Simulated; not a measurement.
Results of a calculation; reference values are marked as such.
Valence configurations of Cn (all share [Rn]). Code: a radial shooting solver on a logarithmic mesh with Libxc functionals. Model: scalar-relativistic Kohn-Sham, PBE, spin-polarised, spherical densities, finite nucleus; open shells are filled with parallel spins first (spin-orbit coupling, left out, can overturn this in heavy ions); Fermi nuclear charge, rms radius 6.07 fm (estimated from 0.836 A^(1/3) + 0.57 fm). Energies are relative to 5f14 6d10 7s2; eigenvalues in eV for spin up.

valence                E (eV)  moment (Bohr magnetons)    e(5f)    e(6d)   e(7p)    e(7s)
5f14 6d10 7s2           0.000                        0  -72.549   -8.090       -   -9.266
5f13 6d10 7s2 7p1      76.315                        2  -84.117  -12.849  -2.385  -12.307
5f14 6d10 7s1 7p1       8.365                        2  -75.159  -10.732  -2.355  -11.688
5f14 6d10 7p2          17.962                        2  -77.440  -12.660  -3.317        -
5f14 6d9 7s2 7p1        8.064                        2  -77.164  -11.999  -2.423  -12.216
5f13.5 6d10 7s2 7p0.5  37.001                        1  -78.368  -10.528  -1.712  -10.867
5f12 6d10 7s2 7p2      161.93                        4  -95.648  -17.409  -3.628  -14.971
5f14 6d9 7s1 7p2       16.959                        4  -79.282  -14.095  -3.540  -14.085
5f14 6d9 7p3           27.723                        4  -81.411  -15.838  -4.386        -

A standard periodic table (an extrapolation for this element) lists [Rn] 5f14 6d10 7s2 as the ground configuration; this level of theory agrees among the configurations tried. The energies are those of spherical high-spin densities, not of single terms.

Time and hardware: 9 timed runs behind this needed 0.48 to 0.5 s of wall time each (median 0.49 s), on one thread (processor not recorded).
